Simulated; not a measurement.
Reaction (silylene formation by 1,1-elimination): `BN[SiH2]CO` → `BNCO` + `[SiH2]`

Calculated with an electronic-structure code (gas phase, PBE0-D4/def2-TZVP geometries, no zero-point term in ΔE). CBS: MP2 limit from def2 TZ/QZ plus the TZ coupled-cluster correction, frozen cores. This one scheme is used for every species. Functionals use def2-TZVPP. Each species was taken in one conformer, which may not be the lowest.

`BN[SiH2]CO`:

```xyz
13

B    -1.368   -1.823   -0.097
N     0.000   -1.539   -0.121
Si    0.689    0.010   -0.552
C     0.373    1.319    0.768
O     0.792    2.604    0.321
H    -2.137   -0.960   -0.420
H    -1.757   -2.905    0.239
H     0.638   -2.273    0.149
H     2.147   -0.184   -0.756
H     0.074    0.502   -1.815
H    -0.683    1.315    1.076
H     0.956    1.098    1.666
H     0.277    2.838   -0.456
```

`BNCO`:

Cartesian coordinates in Å:
```
B 0.988 -0.191 1.207
N 0.442 -0.465 -0.038
C -0.861 -0.073 -0.502
O -0.806 0.819 -1.582
H 0.329 0.421 1.998
H 2.095 -0.571 1.455
H 0.979 -0.967 -0.732
H -1.397 0.349 0.355
H -1.416 -0.938 -0.874
H -0.353 1.615 -1.287
```

`[SiH2]`:

Z-matrix (Å, degrees):
```
Si
H 1 1.525
H 1 1.525 2 91.2
```

```csv
level,ΔE (kJ/mol)
B2PLYP,286.9
r2SCAN,308.8
PBE0,290.7
SCS-MP2/def2-QZVPP,300.7
```

Task: What does CCSD(T)/CBS give? (Estimate.)

Result: the program gave: +293.9 kJ/mol. The listed levels differ from it by -7.0, 14.9, -3.2, 6.8 kJ/mol.

Largest T1 diagnostic among the species: 0.014.

From PBE to PBE0 (25 % exact exchange), in def2-TZVPP and without D4, ΔE moves by +10.4 kJ/mol. In def2-TZVPP, CCSD(T) changes the Hartree–Fock value by +10.5 kJ/mol (the triples alone add +3.6 kJ/mol) and MP2 changes it by +33.3 kJ/mol.

CCSD(T)/CBS has its own doubt, a few kJ/mol and more with outer-core shells, so smaller differences from it don't rank the levels.

Wall-clock times of runs on species here (3 to 13 atoms): CCSD(T)/def2-QZVPP single point, 2.1 s on 2 threads; MP2/def2-QZVPP single point (2 runs), 21 to 24 s each on 2 to 4 threads; PBE0-D4/def2-TZVP relaxation (3 runs), 1.3 to 45 s each on 2 to 4 threads; CCSD(T)/def2-TZVPP single point (3 runs), 0.35 s to 2.7 min each on 2 to 4 threads. They ran on AMD EPYC 7B13 or Arm Neoverse V1 (where recorded). Some hosts were shared, so the times are rough. The program was a development build.
